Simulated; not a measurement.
Question: Excited configurations of neutral bohrium: one electron is placed in a higher orbital outside [Rn] 5f14 6d4 7s2. The ground configuration is [Rn] 5f14 6d5 7s2. All-electron calculation, Dirac Kohn-Sham, LDA (Slater exchange, Perdew-Wang correlation), spin-unpolarised, spherical densities, finite nucleus; open shells are shared between the two j in proportion to 2j + 1; Fermi nuclear charge, rms radius 5.97 fm (estimated from 0.836 A^(1/3) + 0.57 fm). Program: a radial shooting solver on a logarithmic mesh with Libxc functionals. Excitation = E - E(ground); binding = E(ion) - E, where the ion is the core of charge +1; n* = 1/sqrt(2 binding) in atomic units, and the quantum defect is n - n*. Eigenvalue and <r> are those of j = l + 1/2.

| outer orbital | excitation (eV) | binding (eV) | n* | quantum defect | eigenvalue (eV) | <r> (bohr) |
|---|---|---|---|---|---|---|
| 7p | 3.890 | 5.004 | 1.649 | 5.351 | -1.949 | 4.779 |
| 7d | 7.304 | 1.590 | 2.925 | 4.075 | -0.714 | 10.50 |
| 7f | 8.256 | 0.638 | 4.617 | 2.383 | -0.369 | 29.02 |

Estimate the row for 6f.

Answer: excitation (eV) 7.976; binding (eV) 0.918; n* 3.850; quantum defect 2.150; eigenvalue (eV) -0.436; <r> (bohr) 17.24. The Delta-SCF ionisation energy is 8.894 eV (NIST Atomic Spectra Database: 7.7 eV, semi-empirical). Self-interaction in the functional shifts the binding energies and quantum defects, so they are the method's values and not measured ones. Spin polarisation and multiplet splitting are left out, so open shells lie too high by an amount that depends on their filling. Sharing an open shell by 2j + 1 raises it above the true ground level by a part of the spin-orbit splitting, which enters the differences from NIST.

Beside tabulated values, note that spin-unpolarised runs miss the spin-polarisation part of the exchange energy of open shells.

Time and hardware: 6 timed runs behind this took 0.19 to 0.23 s of wall time each (median 0.22 s), on one thread (processor not recorded).
